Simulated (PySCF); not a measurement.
C4H4BN.

```xyz
10

C      2.7154    -0.0100     0.3087
C      1.5210    -0.1037     0.0820
B      0.0465    -0.2606    -0.2215
C     -0.9615     0.6148    -0.9951
N     -1.7762     0.5161     0.0175
C     -1.2013    -0.7374     0.6420
H      3.7681     0.0727     0.5092
H     -1.0725     1.3720    -1.7810
H     -1.7619    -1.6127     0.2893
H     -1.1744    -0.7237     1.7425
```
Charge 0, spin multiplicity 1.

Geometry: B3LYP-D3(BJ)/def2-SVP. The structure was generated by enumeration, and PubChem lists no compound with its InChIKey, so it may never have been made.

Level of theory: PBE/pcSseg-1 in PySCF. Non-relativistic, no solvent.

Computed absolute GIAO shielding of each atom: isotropic value and principal components (ppm):
```csv
atom,σ(iso),σ11,σ22,σ33,span
C1,65.0,-7.9,12.8,190.2,198.0
C2,90.0,-7.8,-2.5,280.3,288.1
B3,72.7,36.0,55.2,126.8,90.8
C4,-38.0,-158.4,-56.4,100.8,259.2
N5,-208.2,-668.6,-196.5,240.5,909.1
C6,110.7,72.5,106.9,152.7,80.2
H7,27.7,24.2,24.7,34.3,10.1
H8,21.6,16.6,23.8,24.5,7.9
H9,27.0,25.3,25.8,29.9,4.6
H10,27.6,25.3,27.8,29.6,4.4
```
